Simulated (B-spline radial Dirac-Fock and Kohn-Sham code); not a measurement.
Binding energies of Am¹⁵⁺

System: the Am¹⁵⁺ ion in the configuration 1s2 2s2 2p6 3s2 3p6 3d10 4s2 4p6 4d10 4f14 5s2 5p6 5d10 6s2; nuclear rms radius 5.9048 fm (A = 243).

Method: relaxed Dirac-Fock hole states (ΔSCF) with Breit and QED corrections and a finite nucleus. Computed with an atomic code on a B-spline grid. Electron correlation is not included. Energies are counted from the vacuum level.

All terms are in eV, carry their sign (relaxation lowers the binding energy) and add up to the binding energy; ⟨r⟩ is the mean radius of the orbital in the initial state.

| subshell | −ε (Koopmans) | relaxation | Gaunt | retardation | QED | binding energy | ⟨r⟩ (bohr) |
| --- | --- | --- | --- | --- | --- | --- | --- |
| K (1s) | 126186.5 | -100.21 | -594.78 | 57.72 | -287.45 | 125261.8 | 0.013 |
| L1 (2s) | 24279.0 | -57.02 | -73.61 | 5.80 | -48.55 | 24105.6 | 0.054 |
| L2 (2p1/2) | 23422.5 | -63.12 | -123.82 | 11.54 | -4.54 | 23242.5 | 0.043 |
| L3 (2p3/2) | 18923.5 | -56.36 | -77.17 | 18.72 | -6.49 | 18802.2 | 0.054 |
| M1 (3s) | 6487.9 | -29.37 | -14.80 | 1.19 | -11.39 | 6433.5 | 0.140 |
| M2 (3p1/2) | 6097.8 | -31.06 | -24.80 | 1.87 | -1.40 | 6042.5 | 0.131 |
| M3 (3p3/2) | 5042.1 | -27.41 | -14.97 | 3.83 | -1.75 | 5001.8 | 0.150 |
| M4 (3d3/2) | 4432.6 | -31.20 | -11.06 | 1.10 | 0.79 | 4392.2 | 0.130 |
| M5 (3d5/2) | 4223.9 | -30.01 | -7.79 | 1.20 | 0.28 | 4187.6 | 0.135 |
| N1 (4s) | 1934.2 | -10.70 | -3.51 | 0.29 | -3.05 | 1917.3 | 0.303 |
| N2 (4p1/2) | 1755.3 | -10.91 | -5.95 | 0.43 | -0.29 | 1738.5 | 0.301 |
| N3 (4p3/2) | 1471.4 | -9.13 | -3.25 | 0.94 | -0.40 | 1459.6 | 0.337 |
| N4 (4d3/2) | 1187.5 | -9.47 | -1.91 | 0.16 | 0.25 | 1176.5 | 0.332 |
| N5 (4d5/2) | 1135.5 | -8.95 | -1.12 | 0.20 | 0.12 | 1125.7 | 0.343 |
| N6 (4f5/2) | 760.7 | -9.89 | -0.02 | -0.09 | 0.23 | 750.9 | 0.330 |
| N7 (4f7/2) | 746.9 | -9.61 | 0.35 | -0.08 | 0.18 | 737.8 | 0.335 |
| O1 (5s) | 655.4 | -2.24 | -0.86 | 0.07 | -0.78 | 651.6 | 0.623 |
| O2 (5p1/2) | 580.3 | -2.15 | -1.40 | 0.10 | -0.04 | 576.8 | 0.644 |
| O3 (5p3/2) | 508.2 | -1.65 | -0.73 | 0.23 | -0.08 | 506.0 | 0.713 |
| O4 (5d3/2) | 392.6 | -1.44 | -0.32 | 0.03 | 0.08 | 390.9 | 0.769 |
| O5 (5d5/2) | 381.1 | -1.30 | -0.15 | 0.04 | 0.05 | 379.7 | 0.792 |
| P1 (6s) | 284.9 | -0.31 | -0.26 | 0.02 | -0.24 | 284.1 | 1.189 |

For the deepest level, K (1s), the Breit terms make up -0.429 % of the binding energy, QED -0.229 % and orbital relaxation -0.080 %.

Spin-orbit splittings: 2p 4440.4 eV, 3p 1040.6 eV, 3d 204.6 eV, 4p 278.9 eV, 4d 50.81 eV, 4f 13.17 eV, 5p 70.83 eV, 5d 11.24 eV.

Going to the tabulated ground configuration of the next ion removes an electron from P1 (6s), computed at 284.1 eV. NIST lists 284 ± 3 eV as the ionisation energy of this species (theoretical), -0.14 eV from the computed value, within the stated uncertainty.
